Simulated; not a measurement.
Species: the astatine ion At+. Configuration: [Xe] 4f14 5d8 6s2 6p4 5f2 (not the ground configuration). Method: scalar-relativistic Kohn-Sham, PBE, spin-polarised, spherical densities, finite nucleus; open shells are filled with parallel spins first (spin-orbit coupling, left out, can overturn this in heavy ions); Fermi nuclear charge, rms radius 5.5391 fm; computed with a radial shooting solver on a logarithmic mesh with Libxc functionals.

Normalised radial functions P(r) = r R(r), r in bohr:

```
   r/bohr * 5d up, o 6s down (the largest magnitude, 1.11, reaches the edge; | marks zero, & curves that meet)
 0.001122                             *o
 0.001558                             * o
 0.002146                             * o
 0.002955                             * o
 0.004069                             * o
 0.005604                             *  o
 0.007779                             * o
  0.01071                             * o
  0.01475                             *o
  0.02032                            o|*
  0.02798                          o  | *
  0.03853                         o   |   *
  0.05349                          o  |     *
  0.07366                             o        *
   0.1014                             |    o    *
   0.1397                             |    o*
   0.1924                          * o|
   0.2671                *    o       |
   0.3678                 *       o   |
   0.5065                             | *     o
   0.6975                             |          o        *
   0.9605                           o |                          *
    1.333          o                  |                   *
    1.836        o                    |         *
    2.529                 o           |  *
    3.482                         o   *
    4.796                            o*
    6.657                             &
    9.168                             &
    12.63                             &
```

5d up: eigenvalue -63.466 eV, 2 radial nodes at r = 0.174, 0.489 bohr, <r> = 1.09 bohr, 90 % of the charge inside 1.60 bohr. 6s down: eigenvalue -34.404 eV, 5 radial nodes at r = 0.0176, 0.0714, 0.184, 0.410, 0.919 bohr, <r> = 1.81 bohr, 90 % of the charge inside 2.59 bohr.

Timing: the run behind this needed 0.34 s on one thread (processor not recorded).
